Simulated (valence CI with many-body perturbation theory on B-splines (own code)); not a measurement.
**Hyperfine factors and g values of Ra55+**

Calculated by relativistic CI+MBPT: five valence electrons over a frozen Dirac-Fock core [Ar] 3d10, a basis of 11 s, 11 p, 10 d, 8 f, 5 g, 2 h functions for each j, with the one-electron correlation potential Σ1, the two-electron term Σ2, the three-electron term Σ3, Breit, model QED; selected CI, second order for the rest, scaled by the run's own slope (own B-spline code, finite nucleus).

The last digits are not significant, and no measured levels were compared; by estimate large intervals hold to a few tenths of a per cent, small ones and those within an open d or f shell to about a per cent. Among the levels kept, up to 2100 cm⁻¹ of a level comes from second order outside the variational space, and about a tenth of that is noise between levels of different J, which matters for small intervals.

A/g_I is the dipole constant over the nuclear g factor μ/I (μ in nuclear magnetons, uniformly magnetised nucleus), B/Q the quadrupole constant per barn. Both hold the static response of the core; the bare values leave it out. Large factors of s and p1/2 electrons are usually good to 5 to 10 %; those of open d and f shells near neutrality can be off by tens of per cent, and small factors of p3/2, d and f electrons come from cancelling terms and can be off by a factor of two or in sign, in half-filled shells by more. B is blank for J = 1/2, where it vanishes, and for nearly pure S terms. Energies count from the lowest level.

Levels are named by their leading jj configuration (3d3/2^4 stands for four electrons in 3d with j = 3/2), which in mixed levels can hold well under half, so a name can repeat and another be missing. Letters in brackets count levels of one name in rising energy.

```
                             Level  E (eV)      g  A/g_I (MHz)  A/g_I bare  B/Q (MHz/b)  B/Q bare
        (4s^2 4p1/2^2 4p3/2) J=3/2    0.00  1.343       114000      109000       234000    228000
        (4s^2 4p1/2^2 4d3/2) J=3/2  205.07  0.784        58400       58800        41500     41100
        (4s^2 4p1/2 4p3/2^2) J=3/2  234.69  1.459      -139000     -136000        16100     15700
        (4s^2 4p1/2 4p3/2^2) J=5/2  241.56  1.192       370000      359000         -367      -332
        (4s^2 4p1/2 4p3/2^2) J=1/2  250.43  0.655      1390000     1350000                       
        (4s^2 4p1/2^2 4d5/2) J=5/2  264.60  1.200        27500       27900        31200     30900
        (4s 4p1/2^2 4p3/2^2) J=5/2  371.69  1.465       871000      846000        46400     45200
        (4s 4p1/2^2 4p3/2^2) J=1/2  391.22  2.052      3860000     3750000                       
        (4s 4p1/2^2 4p3/2^2) J=3/2  393.20  1.176      -615000     -598000       -32500    -31700
(4s^2 4p1/2 4p3/2 4d3/2) J=5/2 [a]  438.45  0.959       277000      270000       -25400    -24400
(4s^2 4p1/2 4p3/2 4d3/2) J=3/2 [a]  439.45  0.900       255000      249000      -143000   -139000
(4s^2 4p1/2 4p3/2 4d3/2) J=1/2 [a]  439.54  0.191       579000      568000                       
    (4s^2 4p1/2 4p3/2 4d3/2) J=7/2  445.62  1.025       272000      265000       262000    255000
(4s^2 4p1/2 4p3/2 4d3/2) J=5/2 [b]  464.51  1.161       -16300      -15600       246000    240000
(4s^2 4p1/2 4p3/2 4d3/2) J=3/2 [b]  466.98  1.194        39300       37900        20000     19100
(4s^2 4p1/2 4p3/2 4d3/2) J=1/2 [b]  468.10  1.696       590000      571000                       
              (4s^2 4p3/2^3) J=3/2  486.38  1.312       117000      113000      -251000   -244000
(4s^2 4p1/2 4p3/2 4d5/2) J=7/2 [a]  488.72  1.308       -90300      -87500       260000    254000
        (4s^2 4p1/2^2 4f5/2) J=5/2  490.45  0.847         5200        6520         3340      2180
    (4s^2 4p1/2 4p3/2 4d5/2) J=9/2  496.58  1.185       205000      199000       261000    255000
(4s^2 4p1/2 4p3/2 4d5/2) J=3/2 [a]  496.95  1.345      -222000     -215000       -93600    -91000
(4s^2 4p1/2 4p3/2 4d5/2) J=5/2 [a]  499.53  1.120       291000      284000      -174000   -169000
        (4s^2 4p1/2^2 4f7/2) J=7/2  508.31  1.139        11300       12100        -3040     -4750
(4s^2 4p1/2 4p3/2 4d5/2) J=5/2 [b]  512.97  1.279      -103000      -99700        11200     11200
(4s^2 4p1/2 4p3/2 4d5/2) J=7/2 [b]  514.25  1.128       240000      234000        -6200     -5570
(4s^2 4p1/2 4p3/2 4d5/2) J=3/2 [b]  517.58  0.933       423000      413000        25700     25100
    (4s^2 4p1/2 4p3/2 4d5/2) J=1/2  519.50  1.213      -464000     -448000                       
(4s 4p1/2^2 4p3/2 4d3/2) J=5/2 [a]  573.59  1.260       663000      644000        73600     71600
(4s 4p1/2^2 4p3/2 4d3/2) J=3/2 [a]  574.43  1.275       384000      373000         -577      -973
(4s 4p1/2^2 4p3/2 4d3/2) J=1/2 [a]  574.74  2.370      2120000     2060000                       
    (4s 4p1/2^2 4p3/2 4d3/2) J=7/2  580.44  1.249       630000      613000       248000    243000
(4s 4p1/2^2 4p3/2 4d3/2) J=3/2 [b]  592.06  1.002       280000      273000      -130000   -127000
(4s 4p1/2^2 4p3/2 4d3/2) J=1/2 [b]  600.30  0.546       609000      595000                       
(4s 4p1/2^2 4p3/2 4d3/2) J=5/2 [b]  600.32  0.921      -258000     -251000       163000    159000
      (4s 4p1/2 4p3/2^3) J=3/2 [a]  613.13  1.549       734000      713000      -206000   -200000
    (4s 4p1/2^2 4p3/2 4d5/2) J=9/2  622.64  1.345       493000      480000       262000    256000
          (4s 4p1/2 4p3/2^3) J=5/2  624.28  1.305      1110000     1080000      -278000   -271000
(4s 4p1/2^2 4p3/2 4d5/2) J=5/2 [a]  634.58  1.377       767000      747000      -134000   -130000
          (4s 4p1/2 4p3/2^3) J=1/2  637.97  1.360     -1470000    -1430000                       
      (4s 4p1/2 4p3/2^3) J=3/2 [b]  639.30  1.081       193000      187000       -43600    -42400
```

Time and hardware: a run of the calculation behind this took 5.4 min of wall time on one thread of Arm Neoverse V1. The host was shared with other jobs, which can slow a run.
